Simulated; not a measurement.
Total energies of `C[SiH2][SiH2][SiH2][SiH2][SiH2][SiH2][SiH2][SiH2]C` from the program at PBE-D4/def2-SVP, gas phase (1 Eh = 27.2114 eV = 2625.5 kJ/mol). The reference geometry is relaxed at PBE-D4/def2-SVP.

```xyz
32

C     2.050    1.493    4.890
Si    0.476    0.697    5.584
Si   -1.404    1.270    4.283
Si   -1.422   -0.001    2.302
Si    0.593    0.235    1.108
Si    0.493   -1.015   -0.882
Si   -1.391   -0.384   -2.143
Si   -1.505   -1.722   -4.074
Si    0.498   -1.429   -5.277
C     0.783    0.412   -5.632
H     1.957    2.597    4.879
H     2.244    1.152    3.854
H     2.927    1.224    5.513
H     0.249    1.149    7.006
H     0.610   -0.806    5.603
H    -1.346    2.732    3.915
H    -2.685    1.034    5.044
H    -1.606   -1.460    2.636
H    -2.561    0.417    1.406
H     0.813    1.690    0.777
H     1.747   -0.222    1.966
H     1.743   -0.829   -1.707
H     0.381   -2.477   -0.529
H    -1.245    1.067   -2.530
H    -2.629   -0.513   -1.292
H    -2.701   -1.336   -4.911
H    -1.670   -3.160   -3.652
H     1.631   -1.985   -4.452
H     0.445   -2.211   -6.567
H     0.850    0.991   -4.689
H     1.726    0.559   -6.197
H    -0.050    0.830   -6.233
```

| state | geometry | energy (Eh) |
| --- | --- | --- |
| charge 0 singlet | reference | -2403.29925 |
| charge 1 doublet | reference | -2402.99354 |
| charge -1 doublet | reference | -2403.28778 |
| free C atom (triplet) | – | -37.75124 |
| free Si atom (triplet) | – | -289.12416 |
| free H atom (doublet) | – | -0.49863 |

(1) Work out the vertical ionisation energy to the doublet.

(2) Work out the vertical electron affinity, to the doublet.

(3) Give the fundamental gap IE − EA, the Mulliken electronegativity (IE + EA)/2 and the hardness (IE − EA)/2.

(4) What is the binding energy per atom against free atoms?

(1) E(charge 1 doublet) − E(charge 0 singlet) = -2402.99354 − (-2403.29925) = 0.30571 Eh = 8.32 eV. For comparison, −ε of the highest occupied level is 6.46 eV at this level, 1.86 eV less.

(2) E(charge 0 singlet) − E(charge -1 doublet) = -2403.29925 − (-2403.28778) = -0.01147 Eh = -0.31 eV; negative, so the extra electron isn't bound. The basis lacks diffuse functions, which makes affinities too small.

(3) From the values in Eh: IE − EA = 0.30571 − (-0.01147) = 0.31718 Eh = 8.63 eV; (IE + EA)/2 = 4.00 eV; (IE − EA)/2 = 4.32 eV. The HOMO–LUMO gap of the same run is 5.17 eV, 3.46 eV smaller than the fundamental gap.

(4) Atoms: 2 × (-37.75124) + 8 × (-289.12416) + 22 × (-0.49863) = -2399.46562 Eh. Binding: -2399.46562 − (-2403.29925) = 3.83363 Eh = 104.32 eV, or 3.26 eV for each of 32 atoms (no zero-point energy, no counterpoise term).

At PBE-D4/def2-SVP the gap within one spin of the charge 1 doublet nearly closes, so an electron or hole may be smeared out by delocalisation error. At PBE-D4/def2-SVP the gap within one spin of the charge -1 doublet nearly closes, so an electron or hole may be smeared out by delocalisation error. At PBE-D4/def2-SVP the highest occupied level of the charge -1 doublet lies above zero (up to 2.00 eV). By energy differences it is unbound by 0.31 eV (vertical, to the charge 0 singlet, at PBE-D4/def2-SVP) and held by the finite basis.

Cost: 3 timed runs behind this (PBE-D4/def2-SVP single point; inputs of 32 atoms) needed 9 to 44 s of wall time each, on 6 threads of Intel Xeon at 2.5 GHz. Launch command: `dft run in.yaml --threads 6 --pin off --events-out ev --progress --plain --max-ram 7833MiB`. The hosts were shared, so the times are rough. The program was a development build.
